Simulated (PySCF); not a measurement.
A PySCF script (with the pyscf-properties extension) for the NMR shieldings of `InChI=1S/C5H12BN/c1-6(2)4-5-7-3/h5H,4H2,1-3H3/b7-5-`, on a GFN2-xTB geometry:

```python
import basis_set_exchange as bse
import numpy as np
from pyscf import gto, dft
from pyscf.prop import nmr

atoms = """
C     2.385988    0.591625   -1.153861
N     1.974344   -0.723234   -0.764529
C     1.159448   -0.958713    0.158886
C     0.427045   -0.014472    1.079288
B    -1.012360    0.228337    0.453620
C    -2.121302   -0.877220    0.629353
C    -1.309916    1.533331   -0.378162
H     1.782816    1.408874   -0.746297
H     3.426355    0.725212   -0.850684
H     2.353890    0.632009   -2.243457
H     0.935594   -2.010230    0.313966
H     1.004298    0.901586    1.202859
H     0.357425   -0.511418    2.047409
H    -1.720227   -1.886404    0.694798
H    -2.650884   -0.698551    1.566713
H    -2.873567   -0.860662   -0.155990
H    -0.996848    1.361174   -1.409345
H    -2.366919    1.787329   -0.416385
H    -0.764981    2.411007   -0.035645
"""
names = dict.fromkeys(["C", "N", "B", "H"], "pcSseg-1")
basis = {el: gto.basis.parse(bse.get_basis(n, elements=[el], fmt="nwchem")) for el, n in names.items()}
mol = gto.M(atom=atoms, basis=basis, charge=0, verbose=0)
mf = dft.RKS(mol, xc="PBE0")
mf.grids.level = 2
mf.grids.alignment = dft.numint.BLKSIZE   # the property module wants whole blocks of grid points
mf.conv_tol = 1e-9
mf.kernel()

calc = nmr.RKS(mf)   # GIAO
C = mf.mo_coeff
Co = C[:, mf.mo_occ > 0]
resp = mf.gen_response(singlet=True, hermi=2)
def vind(x):   # induced exchange potential for any number of trial vectors
    d = np.einsum("pi,xij,qj->xpq", C, 2 * x.reshape(-1, C.shape[1], Co.shape[1]), Co, optimize=True)
    return np.einsum("xpq,pi,qj->xij", resp(d - d.transpose(0, 2, 1)), C, Co, optimize=True).ravel()
mo1, _ = nmr.rhf.solve_mo1(calc, with_cphf=vind)
sigma = calc.kernel(mo1)
for i, s in enumerate(sigma):   # ppm
    w = np.linalg.eigvalsh((s + s.T) / 2)
    print("%2d %-2s iso %8.1f  s11 %8.1f  s22 %8.1f  s33 %8.1f" % (i, mol.atom_pure_symbol(i), w.mean(), *w))
```

Problem. What are the results?

Solution. 
```
 0 C  iso    145.5  s11    123.6  s22    138.6  s33    174.4
 1 N  iso   -115.2  s11   -498.4  s22   -122.4  s33    275.3
 2 C  iso     27.7  s11    -72.0  s22     39.7  s33    115.5
 3 C  iso    146.1  s11     99.9  s22    160.6  s33    177.8
 4 B  iso     17.5  s11    -47.4  s22    -19.8  s33    119.6
 5 C  iso    171.1  s11    153.0  s22    173.5  s33    186.8
 6 C  iso    170.2  s11    154.5  s22    168.7  s33    187.6
 7 H  iso     28.1  s11     24.4  s22     29.0  s33     30.8
 8 H  iso     28.3  s11     25.4  s22     26.2  s33     33.1
 9 H  iso     27.9  s11     25.4  s22     26.4  s33     31.8
10 H  iso     24.1  s11     20.6  s22     24.0  s33     27.6
11 H  iso     28.5  s11     26.4  s22     28.3  s33     30.8
12 H  iso     29.2  s11     26.7  s22     28.2  s33     32.8
13 H  iso     30.6  s11     26.9  s22     29.7  s33     35.2
14 H  iso     31.1  s11     27.3  s22     29.2  s33     36.8
15 H  iso     30.7  s11     27.0  s22     29.6  s33     35.4
16 H  iso     30.9  s11     27.1  s22     30.1  s33     35.5
17 H  iso     30.6  s11     26.5  s22     29.6  s33     35.5
18 H  iso     30.7  s11     26.6  s22     30.1  s33     35.3
```

These numbers come from an equivalent density-fitted implementation of the same equations, which agrees with the script to about 0.01 ppm for H and up to a few tenths of a ppm for heavy atoms, so last digits may differ.

Size and cost of the density-fitted run: 179 basis functions, 34 s wall time on 1 thread of an Arm Neoverse V1, shared host; peak memory 0.75 GiB.
